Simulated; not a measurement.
Initial-state core-level shifts of neutral dubnium when its valence configuration changes from [Rn] 5f14 6d3 7s2. Method: Dirac Kohn-Sham, LDA (Slater exchange, Perdew-Wang correlation), spin-unpolarised, spherical densities, finite nucleus; open shells are shared between the two j in proportion to 2j + 1; Fermi nuclear charge, rms radius 5.96 fm (estimated from 0.836 A^(1/3) + 0.57 fm); computed with a radial shooting solver on a logarithmic mesh with Libxc functionals. Shifts are changes of the shell-averaged eigenvalues in eV (positive: less bound); the change of the density at the nucleus, which sets a Mossbauer isomer shift, is in e/bohr^3, on a base of 1.869e+07.

valence,1s,3d,4p,4d,density at nucleus
5f13 6d3 7s2 7p1,-9.525,-10.463,-10.334,-10.324,+679
5f13.5 6d3 7s2 7p0.5,-4.668,-5.124,-5.065,-5.061,+330
5f13 6d4 7s2,-6.369,-7.253,-7.133,-7.122,+487
5f14 6d4 7s1,+0.799,+0.876,+0.869,+0.870,-620
5f14 6d2 7s2 7p1,-2.949,-2.998,-2.992,-2.993,+177
5f14 6d3 7s1 7p1,-1.823,-1.785,-1.790,-1.789,-527
5f12 6d3 7s2 7p2,-19.669,-21.653,-21.344,-21.319,+1425
5f12 6d5 7s2,-12.919,-14.772,-14.494,-14.467,+988
5f12 6d2 7s2 7p3,-23.145,-25.213,-24.878,-24.854,+1675

Cost: 10 timed runs behind this took 0.12 to 0.13 s of wall time each (median 0.13 s), on one thread (processor not recorded).
